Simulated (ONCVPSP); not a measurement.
## Configuration tests for uranium (U) (ONCV)

ONCVPSP 4.0.1 input, shortened (lines: element, Z, core and valence counts, functional; n l f; lmax; l rc ep ncon nbas qcut; lloc lpopt rc5 dvloc0; l nproj debl; icmod fcfact rcfact), LDA (Perdew-Wang 92), scalar-relativistic:

```
  U 92.00   13    6  -001012      upf
    1    0    2.00
    2    0    2.00
    2    1    6.00
    3    0    2.00
    3    1    6.00
    3    2   10.00
    4    0    2.00
    4    1    6.00
    4    2   10.00
    4    3   14.00
    5    0    2.00
    5    1    6.00
    5    2   10.00
    5    3    3.00
    6    0    2.00
    6    1    6.00
    6    2    1.00
    7    0    1.75
    7    1    0.25
    3
    0    2.35    0.00    4    7    5.90
    1    3.35    0.00    4    8    3.40
    2    3.25    0.00    4    8    4.30
    3    1.15    0.00    3    7    9.30
    4    2    1.15    6.00
    0    2    0.50
    1    2    2.40
    2    3    3.90
    3    2    2.50
    3    3.25    1.65
```

Energies are relative to the spin-unpolarised reference configuration 5f3 6s2 6p6 6d1 7s1.75 7p0.25; without spin polarisation the order of configurations can differ from experiment.

| valence configuration | charge | ΔE all-electron (eV) | error AE − PS (meV) |
| --- | --- | --- | --- |
| 5f3 6s2 6p6 6d1 7s1 7p0 | +1 | 6.127 | -3.7 |
| 5f3 6s2 6p6 6d2 7s1 7p0 | 0 | 1.206 | -8.5 |

Problem. What are ΔE and the potential's error for 5f3 6s2 6p6 6d1 7s2 7p0?

Solution. ΔE = -0.798 eV all-electron; the error (AE − PS) is +0.3 meV.

Problem. What are ΔE and the potential's error for 5f3 6s2 6p6 6d1 7s0 7p0?

Solution. ΔE = 18.466 eV all-electron; the error (AE − PS) is -12 meV.

Levels in the configuration 5f3 6s2 6p6 6d1 7s1 7p0:

| level | all-electron (eV) | pseudo (eV) |
| --- | --- | --- |
| 5f | -9.592 | -9.602 |
| 6s | -54.237 | -54.238 |
| 6p | -29.499 | -29.496 |
| 6d | -8.093 | -8.091 |
| 7s | -9.564 | -9.565 |

Note: no bound ghost flagged; GHOST(+) flagged for s at 108.5 eV.

Run time: the ONCVPSP run behind this needed 6.1 s on one thread (processor not recorded).
